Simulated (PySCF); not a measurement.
Computed properties of C3H7BO2, SMILES OCB1CCO1

C₃H₇BO₂, SMILES OCB1CCO1. Geometry: B3LYP-D3(BJ)/def2-SVP. This is a generated structure with no PubChem entry under its InChIKey; it may be hypothetical. Other conformers were not sampled. All values are computed for the isolated molecule unless a solvent is named; none is compared with measurement here.

**Structure.** All 33 harmonic modes at B3LYP-D3(BJ)/def2-SVP (PySCF) are real, so it is a minimum. With heavy atoms numbered as in [OH:1][CH2:2][B:3]1[CH2:4][CH2:5][O:6]1, the shortest bond between them is B3–O6 at 1.371 Å and the longest B3–C4 at 1.593 Å.

**Vibrations.** The strongest infrared lines (harmonic, unscaled, degenerate partners summed) lie at 248 cm⁻¹ (111 km/mol, H 82 %, O 14 %), 1323 cm⁻¹ (102 km/mol, H 65 %, C 17 %, B 14 %), 1428 cm⁻¹ (76 km/mol, H 68 %, C 16 %, B 14 %). The softest mode is at 96 cm⁻¹ and the zero-point energy is 65.7 kcal/mol.

**Electronic structure.** PBE0/def2-TZVP (PySCF) places the frontier levels at -7.54 and 0.22 eV, a gap of 7.76 eV, and gives a dipole moment of 2.91 D and a mean polarisability of 54.3 bohr³. PBE/def2-TZVP (PySCF) at the same geometry gives -5.91 and -0.81 eV, so its gap is 2.66 eV narrower. An orbital gap is neither the optical nor the fundamental gap.

**Excitations.** TDA-B3LYP/def2-SVPD (PySCF) has S1 at 6.15 eV (201 nm, f = 0.010, weak); the most intense of the 10 singlets computed lies at 7.00 eV (f = 0.03). T1 (TDA) is at 5.79 eV, 0.36 eV under S1. TDA-PBE/def2-SVPD (PySCF) puts S1 at 5.28 eV. No vertical singlet excitation falls in the visible range (under 3.1 eV).

**NMR.** GIAO shifts at KT2/pcSseg-1 (PySCF) (non-relativistic, atoms alike by connectivity averaged): ¹³C from 20.0 to 78.9 ppm against TMS; ¹H from 0.5 to 5.3 ppm against TMS; ¹¹B at 44.7 ppm against BF3.
